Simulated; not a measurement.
The numbers below are computed, except where a source is named.
O3+, configuration 1s1 2s2 2p1 3p1 (not the ground configuration).

Level of theory: scalar-relativistic Kohn-Sham, LDA (Slater exchange, Perdew-Wang correlation), spin-unpolarised, spherical densities, point nucleus (a radial shooting solver on a logarithmic mesh with Libxc functionals).

Energy parts (eV):
part                     energy
total                 -1321.752
kinetic                1318.078
electron-nucleus      -2906.741
Hartree                 376.970
exchange-correlation   -110.058

Orbitals (lengths in bohr, moments of r in powers of bohr; <r^-3> diverges for s and p1/2; r(90%) holds 90 % of the orbital's charge):
orbital  occ.  eigenvalue (eV)  r(90%)    <r^2>   <r^-3>
1s          1        -669.2639   0.343  0.04980        -
2s          2         -98.3502    1.37   0.9293        -
2p          1         -86.7813    1.29   0.7614    12.68
3s          0         -30.2369    3.52    6.632        -
3p          1         -26.8830    3.61    6.825    2.206
3d          0         -21.9903    3.60    6.361   0.2721
4p          0         -12.2944    7.05    27.60   0.7902
4f          0          -9.7570    6.69    23.45  0.02409

The highest occupied level is 3p at -26.883 eV. The configuration is held as typed, so some empty levels lie below it. The density falls to 0.001 e/bohr^3 at r = 3.60 bohr. Summed over all electrons, <r^2> = 9.495 bohr^2, which gives a Langevin (diamagnetic) susceptibility term of -7.52 x 10^-6 cm^3/mol.

Time and hardware: the run behind this needed 0.05 s (wall time) on one thread of Arm Neoverse V2. The host was shared, so the time is rough.
